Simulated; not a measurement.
Q: Coulomb parameter of the 5f shell of the einsteinium ion Es+ in the model configuration [Rn] 5f9 6d2 7s1, as a second difference U = [E(n + 0.5) + E(n - 0.5) - 2 E(n)] / (0.5)^2 with all orbitals relaxed. "Bare": the charge of the atom changes with n. "Screened": the 6d shell takes up the change at fixed total charge, which measures U(5f,5f) + U(6d,6d) - 2 U(5f,6d). Method: scalar-relativistic Kohn-Sham, LDA (Slater exchange, Perdew-Wang correlation), spin-unpolarised, spherical densities, point nucleus; computed with a radial shooting solver on a logarithmic mesh with Libxc functionals. Estimate both.

A: U(bare) = 13.294 eV, U(screened by 6d) = 3.356 eV, against the Slater integral F0(5f,5f) = 23.154 eV with frozen orbitals.

Time and hardware: 5 timed runs behind this took 0.16 to 0.18 s of wall time each (median 0.17 s), on one thread (processor not recorded).
